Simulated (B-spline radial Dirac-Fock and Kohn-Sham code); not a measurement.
EELS cross sections of the Rf M1 (3s) edge

System: the free rutherfordium atom in the configuration 1s2 2s2 2p6 3s2 3p6 3d10 4s2 4p6 4d10 4f14 5s2 5p6 5d10 5f14 6s2 6p6 6d2 7s2 (predicted ground configuration). Level of theory: the first Born approximation with generalised oscillator strengths from a Dirac-Hartree-Slater potential (longitudinal and transverse terms; continuum final states only, so no white lines or fine structure); a radial B-spline solver. The edge is taken at 8160.4 eV (orbital energy of the model).

Input of the calculation (task.json; shells as n, l, electrons):

```json
{"items": [{
  "Z": 104,
  "q": 0,
  "cfg": [[1, 0, 2], [2, 0, 2], [2, 1, 6], [3, 0, 2], [3, 1, 6], [3, 2, 10], [4, 0, 2], [4, 1, 6], [4, 2, 10], [4, 3, 14], [5, 0, 2], [5, 1, 6], [5, 2, 10], [5, 3, 14], [6, 0, 2], [6, 1, 6], [6, 2, 2], [7, 0, 2]],
  "A": 267,
  "rrms": 5.9532,
  "do": "eels",
  "beams": [[60, 10], [60, 100], [80, 20], [80, 100], [100, 10], [120, 5], [120, 10], [120, 20], [120, 50], [120, 100], [200, 5], [200, 20], [300, 50], [300, 100]]
}]}
```

Command: `python xray2_run.py task.json out`

Partial cross sections σ(β, Δ) in barn, integrated over a window Δ above the edge and up to the collection semi-angle β, for parallel illumination:

```
E₀ (kV)  β (mrad)  Δ = 25 eV  Δ = 50 eV  Δ = 100 eV  Δ = 200 eV  Δ = 300 eV
     60        10          ?          ?           ?           ?           ?
     60       100      0.303      0.608        1.21        2.37        3.49
     80        20     0.0250     0.0496      0.0978       0.191       0.279
     80       100      0.337      0.676        1.34        2.64        3.89
    100        10    0.00823     0.0163      0.0321      0.0626      0.0916
    120         5    0.00255    0.00504     0.00994      0.0194      0.0283
    120        10     0.0100     0.0198      0.0391      0.0762       0.111
    120        20     0.0375     0.0743       0.146       0.286       0.418
    120        50      0.164      0.327       0.646        1.27        1.86
    120       100      0.368      0.740        1.48        2.91        4.29
    200         5    0.00457    0.00903      0.0178      0.0347      0.0507
    200        20     0.0618      0.122       0.241       0.472       0.691
    300        50      0.242      0.482       0.957        1.88        2.78
    300       100      0.400      0.825        1.68        3.35        4.97
```

Task: Give the row for 60 kV and 10 mrad.

Result: 0.00475 b for 25 eV, 0.00942 b for 50 eV, 0.0186 b for 100 eV, 0.0362 b for 200 eV, 0.0530 b for 300 eV.
